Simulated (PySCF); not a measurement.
**Nuclear quadrupole coupling in trimethyl phosphate**

Species: trimethyl phosphate, C₃H₉O₄P.
Z-matrix (Å and degrees, PBE0-D3(BJ)/def2-SVP geometry), rows numbered from 1:
```
C 
O   1  1.4183
P   2  1.6005  1  119.22
O   3  1.4787  2  115.99  1   -41.93
O   3  1.6001  2  102.04  1  -169.49
C   5  1.4178  3  119.47  2    81.15
O   3  1.5991  2  102.21  1    85.37
C   7  1.4181  3  119.41  2  -170.48
H   1  1.1015  2  110.44  3   -80.82
H   1  1.1008  2  110.75  3    40.52
H   1  1.0981  2  107.39  3   160.24
H   6  1.1015  5  110.42  3   -79.70
H   6  1.0976  5  107.35  3   161.35
H   6  1.1010  5  110.82  3    41.72
H   8  1.1009  7  110.79  3    39.35
H   8  1.0978  7  107.43  3   159.01
H   8  1.1014  7  110.39  3   -82.02
```

Field gradients from the PBE0/pcSseg-1 density (PySCF, non-relativistic), principal values in atomic units, ordered |Vxx| ≤ |Vyy| ≤ |Vzz|:

```
atom      Vxx      Vyy     Vzz
  O2  -0.2811  -1.4651  1.7462
  O4  -0.4003  -0.4062  0.8065
  O5  -0.2786  -1.4701  1.7487
  O7  -0.2829  -1.4672  1.7502
```

Task: Find the asymmetry η = (Vxx − Vyy)/Vzz and the couplings χ = eQV/h (234.96 MHz × Q in barn × V in au), with Q(17O) = −0.0256 b.

Result: 
```
atom               environment  nucleus     η  χzz (MHz)  χxx (MHz)  χyy (MHz)
  O2  oxygen bonded to C and P      17O  0.68     -10.50       1.69       8.81
  O4         phosphoryl oxygen      17O  0.01     -4.851      2.408      2.443
  O5  oxygen bonded to C and P      17O  0.68     -10.52       1.68       8.84
  O7  oxygen bonded to C and P      17O  0.68     -10.53       1.70       8.83
```

The gradient is axial or nearly so (η below 0.05) at O4. The tensor is traceless: Vxx + Vyy + Vzz = 0.

Task: What is Vzz at O2 in SI units (1 au = 9.71736 × 10²¹ V/m²)?

Result: 1.7462 au = 16.969 × 10²¹ V/m².

Task: And the gradient at the other heavy atoms, for which no coupling is worked out here?

Result: 
| atom | environment | Vzz (au) | η |
| --- | --- | --- | --- |
| C1 | methoxy carbon | 0.488 | 0.05 |
| P3 | phosphoryl phosphorus | -0.572 | 0.02 |
| C6 | methoxy carbon | 0.487 | 0.04 |
| C8 | methoxy carbon | 0.489 | 0.05 |

Task: What couplings would deuterons (Q(2H) = 0.00286 b) have in place of the hydrogens, at this geometry?

Result: 
```json
{"atom": "H9", "bonded to": "C1", "bond length (Å)": "1.101", "Vzz (au)": "0.2796", "η": "0.08", "χzz (kHz)": "188"}
{"atom": "H10", "bonded to": "C1", "bond length (Å)": "1.101", "Vzz (au)": "0.2744", "η": "0.09", "χzz (kHz)": "184"}
{"atom": "H11", "bonded to": "C1", "bond length (Å)": "1.098", "Vzz (au)": "0.2873", "η": "0.08", "χzz (kHz)": "193"}
{"atom": "H12", "bonded to": "C6", "bond length (Å)": "1.101", "Vzz (au)": "0.2794", "η": "0.08", "χzz (kHz)": "188"}
{"atom": "H13", "bonded to": "C6", "bond length (Å)": "1.098", "Vzz (au)": "0.2880", "η": "0.08", "χzz (kHz)": "194"}
{"atom": "H14", "bonded to": "C6", "bond length (Å)": "1.101", "Vzz (au)": "0.2745", "η": "0.09", "χzz (kHz)": "184"}
{"atom": "H15", "bonded to": "C8", "bond length (Å)": "1.101", "Vzz (au)": "0.2741", "η": "0.10", "χzz (kHz)": "184"}
{"atom": "H16", "bonded to": "C8", "bond length (Å)": "1.098", "Vzz (au)": "0.2878", "η": "0.08", "χzz (kHz)": "193"}
{"atom": "H17", "bonded to": "C8", "bond length (Å)": "1.101", "Vzz (au)": "0.2797", "η": "0.08", "χzz (kHz)": "188"}
```

The structure is a single PBE0-D3(BJ)/def2-SVP conformer in the gas phase; no vibrational or solvent corrections. With so small a basis the couplings can be 20 % off.

Cost: the PBE0/pcSseg-1 NMR shielding run behind this (17 atoms in its input) took 32 s of wall time on one thread of Intel Xeon Platinum 8375C, with a peak memory of 1.3 GiB. The host was shared with other jobs, which can slow a run.
